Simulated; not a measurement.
Relaxation of CH₃BF₂OSi (9 atoms, charge 0, multiplicity 1), to a largest force component of 0.02 eV/Å in at most 40 steps.

These are results of an electronic-structure code, UKS BHLYP/STO-3G, not measurements.

```xyz
9
Properties=species:S:1:pos:R:3
F 0.778 -1.449 1.167
C 0.669 -0.396 0.214
B -0.123 -0.879 -1.140
O -1.190 0.003 -0.770
Si -0.614 0.770 0.575
F -0.178 2.381 0.229
H 1.686 0.075 0.021
H 0.432 -1.102 -2.184
H -1.371 0.551 1.871
```

Problem. Where does it end, and by what steps?

Solution. It converged. Limits of this set-up: minimal basis. After 9 steps the energy has fallen by 2.137 eV; H8 moved furthest, 0.60 Å.

| step | energy less start (eV) | largest force component (eV/Å) | accepted |
| --- | --- | --- | --- |
| 0 | 0.0000 | 6.016 | yes |
| 1 | -1.6181 | 2.422 | yes |
| 2 | -1.9564 | 1.549 | yes |
| 3 | -2.0205 | 0.749 | yes |
| 4 | -2.0981 | 0.572 | yes |
| 5 | -2.1292 | 0.243 | yes |
| 6 | -2.1314 | 0.393 | yes |
| 7 | -2.1368 | 0.087 | yes |
| 8 | -2.1372 | 0.063 | yes |
| 9 | -2.1373 | 0.004 | yes |

```xyz
9
Properties=species:S:1:pos:R:3
F 1.096 -1.482 1.135
C 0.817 -0.443 0.244
B -0.082 -0.693 -1.088
O -1.038 0.249 -1.005
Si -0.579 0.798 0.578
F -0.283 2.384 0.546
H 1.756 0.084 -0.008
H 0.015 -1.462 -1.956
H -1.614 0.519 1.537
```

Whether the end is a true minimum wasn't checked by a vibrational analysis.

The run took 70 s on 1 thread of Intel(R) Xeon(R) Platinum 8259CL CPU @ 2.50GHz (Skylake/Cascade Lake) (shared host), peak memory 0.2 GiB.
